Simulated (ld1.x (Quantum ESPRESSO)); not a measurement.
## Configuration tests for curium (Cm) (TM)

curium, norm-conserving Troullier–Martins (Kleinman–Bylander form), made with ld1.x (Quantum ESPRESSO) 7.5 (PBEsol, fully relativistic). Core [Xe] 4f14 5d10 6s2, reference 5f7 6p6 6d1 7s1.75 7p0 (charge +0.25). Waves: 6p (bound): rc 2.40 bohr; 6d (bound): rc 2.40 bohr; 5f (bound): rc 0.90 bohr; 7s (bound): rc 2.65 bohr. Local part: the s channel. Core correction: a·sin(br)/r model core, default radius (core density twice the valence density).

Open shells are filled in proportion to 2j + 1 (rel_dist='average').

Energies are relative to the spin-unpolarised reference configuration 5f7 6p6 6d1 7s1.75 7p0; without spin polarisation the order of configurations can differ from experiment.

```tsv
valence configuration	charge	ΔE all-electron (eV)	error AE − PS (meV)
5f7 6p6 6d1 7s1 7p0	+1	5.889	-0.8
5f7 6p6 6d1 7s0 7p0	+2	18.702	-17
5f7 6p6 6d1 7s0 7p1	+1	10.289	-477
5f7 6p6 6d1 7s1 7p1	0	2.211	-280
5f7 6p6 6d1 7s1.5 7p0	+0.5	1.624	-0.1
```

Q: What are ΔE and the potential's error for 5f7 6p6 6d1 7s2 7p0?

A: ΔE = -1.300 eV all-electron; the error (AE − PS) is 0.0 meV.

Q: What are ΔE and the potential's error for 5f7 6p6 6d1 7s0 7p2?

A: ΔE = 5.931 eV all-electron; the error (AE − PS) is -665 meV.

Levels in the configuration 5f7 6p6 6d1 7s0 7p2:

| level | all-electron (eV) | pseudo (eV) |
| --- | --- | --- |
| 5f j=5/2 | -10.326 | -10.805 |
| 5f j=7/2 | -8.924 | -9.422 |
| 6p j=1/2 | -38.013 | -38.559 |
| 6p j=3/2 | -26.049 | -26.607 |
| 6d j=3/2 | -4.635 | -5.098 |
| 6d j=5/2 | -3.943 | -4.383 |
| 7p j=1/2 | -3.011 | -2.672 |
| 7p j=3/2 | -2.164 | -2.185 |

Run time: the calculation behind this needed 3.8 s (wall time) on one thread (processor not recorded).
